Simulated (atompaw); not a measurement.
# Re (Z = 75): PAW (atompaw) pseudisation with PBE, scalar-relativistic reference atom.

atompaw 4.2.0.5 input, output lines left out:

```
Re 75
GGA-PBE scalarrelativistic loggrid 2001 logderivrange -8 5 326
6 6 5 4 0 0
6 1 0
5 2 5
0 0 0
c
c
c
c
v
v
c
c
c
v
v
c
c
v
c
2
2.00 1.70 1.30 1.10
n
n
y
0.25
n
bloechl sinc
3 0 ultrasoft
```

All-electron outer shells of the reference configuration (PBE, scalar-relativistic, ld1.x):

| shell | level (eV) | outermost node (bohr) | outermost maximum (bohr) |
| --- | --- | --- | --- |
| 4d | -255.33 | 0.21 | 0.44 |
| 5s | -85.25 | 0.52 | 0.93 |
| 5p | -47.01 | 0.56 | 1.06 |
| 4f | -42.31 | – | 0.41 |
| 6s | -5.94 | 1.24 | 2.57 |
| 5d | -5.37 | 0.62 | 1.41 |
| 6p | -1.32 | 1.48 | 3.65 |

Problem. Does this generation succeed?

Solution. No. atompaw 4.2.0.5 stopped with "atompaw: terminating projector 1000": the iteration for the Blöchl projector did not settle.

The atompaw run behind this lasted 26 s of wall time on one thread (processor not recorded).
